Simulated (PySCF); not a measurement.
Isomers of C6H6O2, one GFN2-xTB conformer each. Single-point energies are computed at PBE0/pcSseg-1 (PySCF, gas phase, no added dispersion term), electronic only.

```tsv
SMILES	GFN2-xTB relative energy (kcal/mol)
Cc1cc(=O)cco1	0.4
CC(=O)c1ccoc1	0.0
CCC#CC(=O)C=O	57.8
```

Conformers: `[CH3:1][C:2](=[O:3])[c:4]1[cH:5][cH:6][o:7][cH:8]1` with C1–C2–C4–C5 0°; `[CH3:1][CH2:2][C:3]#[C:4][C:5](=[O:6])[CH:7]=[O:8]` with C4–C5–C7–O8 0°.

Task: What does PBE0/pcSseg-1 give for the same structures?

Result: 
| SMILES | PBE0/pcSseg-1 E (Eh) | PBE0/pcSseg-1 (kcal/mol) | GFN2-xTB (kcal/mol) | point group |
| --- | --- | --- | --- | --- |
| Cc1cc(=O)cco1 | -382.20111 | 0.0 | 0.4 | Cs |
| CC(=O)c1ccoc1 | -382.19632 | 3.0 | 0.0 | Cs |
| CCC#CC(=O)C=O | -382.12510 | 47.7 | 57.8 | Cs |

GFN2-xTB puts CC(=O)c1ccoc1 lowest instead; measured from each level's own lowest isomer, the values differ by up to 10.1 kcal/mol (CCC#CC(=O)C=O: 57.8 against 47.7). 

Task: Which frontier levels, dipoles and rotational constants go with these structures?

Result: 
```csv
SMILES,"HOMO (eV, PBE0/pcSseg-1)",LUMO (eV),dipole (D),"A, B, C (MHz)"
Cc1cc(=O)cco1,-7.01,-1.02,4.50,"3974, 1856, 1275"
CC(=O)c1ccoc1,-7.12,-1.22,3.19,"4959, 1562, 1197"
CCC#CC(=O)C=O,-7.64,-2.98,2.87,"3675, 1091, 850.2"
```

Time and hardware: 3 timed runs behind this (PBE0/pcSseg-1 NMR shielding; inputs of 14 atoms) needed 15 to 78 s of wall time each, on one thread of Intel Xeon at 2.5 GHz (where recorded). Some hosts were shared, so the times are rough.
